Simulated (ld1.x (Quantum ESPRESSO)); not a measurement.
**Logarithmic derivatives: Nd (Z = 60), PAW**

ld1.x (Quantum ESPRESSO) 7.5 input, shortened:

```
&input
   title='Nd', zed=60., rel=2, dft='PBESOL', iswitch=3,
   config='[Xe] 4f4 5d0 6s0 6p0', rel_dist='average'
 /
 &inputp
   pseudotype=3, lpaw=.true., tm=.true., lloc=-1, rcloc=2.75,
   nlcc=.true.,
   which_augfun='PSQ', rmatch_augfun=1.55
 /
8
6S  1  0   0.00   0.00  3.20  3.60  0.0
6S  1  0   0.00   1.85  3.20  3.60  0.0
5P  2  1   6.00   0.00  2.20  2.70  0.0
6P  3  1   0.00   0.00  2.20  2.70  0.0
5D  3  2   0.00   0.00  3.20  3.80  0.0
5D  3  2   0.00  -0.40  3.20  3.80  0.0
4F  4  3   4.00   0.00  1.60  1.85  0.0
4F  4  3   0.00  -0.25  1.60  1.85  0.0
 &test
   configts(1)='4f4 5p6 5d0 6s0 6p0'
 /
```

Open shells are filled in proportion to 2j + 1 (rel_dist='average').

The phase is arctan(r·u′/u) with u = r·R(r), unwrapped; energies in Ry, scanned from -5 to 5 Ry. A pole is an energy at which the radial function vanishes at the test radius. The pseudo phase is shifted by a multiple of π to meet the all-electron one at the reference energy, and phase errors are pseudo minus all-electron; the curves can meet again beyond the range given. Levels narrower than the energy grid can be missing from the lists of poles.

| channel | radius (bohr) | reference energy (Ry) | poles, all-electron | poles, pseudo | unbroken range about the reference energy with phases within 0.05 rad | phase error 1 Ry above the reference energy (rad) |
| --- | --- | --- | --- | --- | --- | --- |
| p1/2 | 4.10 | -0.72 | -2.72, 0.31, 4.17 | -2.72, -2.50, -0.02, 1.99 | -2.4 to -0.3 | -0.267 |
| p3/2 | 4.10 | -0.69 | -2.48, 0.46, 4.41 | -2.48, -0.88, 0.32, 3.69 | -0.8 to 0.7 | -0.032 |
| d3/2 | 4.10 | -1.00 | -0.84, 1.73 | -0.77 | -1.0 to -0.9 | +0.291 |
| d5/2 | 4.10 | -0.98 | -0.81, 1.77 | -0.76 | -1.0 to -0.8 | +0.281 |
| f7/2 | 4.10 | -1.06 | -1.04, 0.89, 3.82 | -1.04, 0.89, 3.91 | below 2.0 | +0.000 |

The ghost test of this file was not conclusive.

Phases in the d3/2 channel:

```tsv
E (Ry)	all-electron	pseudo
-5.00	1.452	1.456
-4.74	1.448	1.453
-4.48	1.443	1.449
-4.22	1.438	1.445
-3.96	1.433	1.441
-3.70	1.427	1.436
-3.44	1.420	1.431
-3.18	1.411	1.425
-2.92	1.401	1.417
-2.66	1.389	1.409
-2.40	1.374	1.399
-2.14	1.353	1.385
-1.88	1.322	1.365
-1.62	1.270	1.331
-1.36	1.142	1.243
-1.10	-0.043	0.198
-0.84	-1.574	-1.523
-0.58	-1.749	-1.685
-0.32	-1.877	-1.860
-0.06	-2.087	-1.871
0.20	-2.714	-1.891
0.46	-3.939	-1.928
0.72	-4.385	-1.985
0.98	-4.543	-2.071
1.24	-4.624	-2.206
1.50	-4.676	-2.434
1.76	-4.716	-2.829
2.02	-4.751	-3.376
2.28	-4.787	-3.838
2.54	-4.827	-4.116
2.80	-4.882	-4.278
3.06	-4.975	-4.379
3.32	-5.190	-4.447
3.58	-6.048	-4.496
3.84	-7.265	-4.532
4.10	-7.569	-4.561
4.36	-7.679	-4.583
4.62	-7.738	-4.602
4.88	-7.775	-4.617
```

The run behind this needed 3.3 s on one thread (processor not recorded).
